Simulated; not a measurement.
CH₄Cl₂OSi (`C[Si](O)(Cl)Cl`). Charge 0, multiplicity 1. Geometry: relaxed with PBE0-D4/def2-TZVP. It is one conformer, not always the lowest.

```xyz
9

C    -0.642   -0.779    0.798
Si    0.421    0.192   -0.343
O    -0.340    1.582   -0.707
Cl    2.241    0.593    0.514
Cl    0.810   -0.864   -2.059
H    -0.159   -1.721    1.062
H    -1.599   -0.996    0.321
H    -0.825   -0.209    1.712
H     0.091    2.202   -1.298
```

(1) What is the dipole moment at B3LYP/def2-TZVPP? (Estimate.)

(2) And with PBE, r2SCAN, ωB97M-V? (Best estimate.)

(3) Give the Mulliken charges with B3LYP, PBE, ωB97M-V in def2-TZVPP. (Estimate.)

Answers

(1) The program gave: 1.01 D, with components (-0.88, 0.42, 0.25) D in this frame, pointing from negative to positive charge.

(2) The calculation gave: PBE 1.04 D, r2SCAN 1.07 D, ωB97M-V 1.00 D.

(3) Computed: 
```tsv
atom	B3LYP	PBE	ωB97M-V
C1	-0.38	-0.37	-0.43
Si2	0.70	0.59	0.63
O3	-0.38	-0.34	-0.36
Cl4	-0.25	-0.22	-0.21
Cl5	-0.25	-0.22	-0.21
H6	0.12	0.12	0.13
H7	0.12	0.12	0.13
H8	0.12	0.12	0.13
H9	0.19	0.20	0.19
```

B3LYP here is the variant with VWN-RPA as its local correlation; programs differ in this.

Wall times of runs on this molecule (9 atoms): PBE0-D4/def2-TZVPP single point, 3.4 s; B97M-V/def2-TZVPP single point, 9.5 s; wB97M-V/def2-TZVPP single point, 14 s; PBE0-D4/def2-TZVP relaxation, 28 s; PBE0-D4/def2-TZVP vibrational analysis, 2.1 min. They ran on 4 threads of Arm Neoverse V1. The hosts were shared, and the program was a development build.
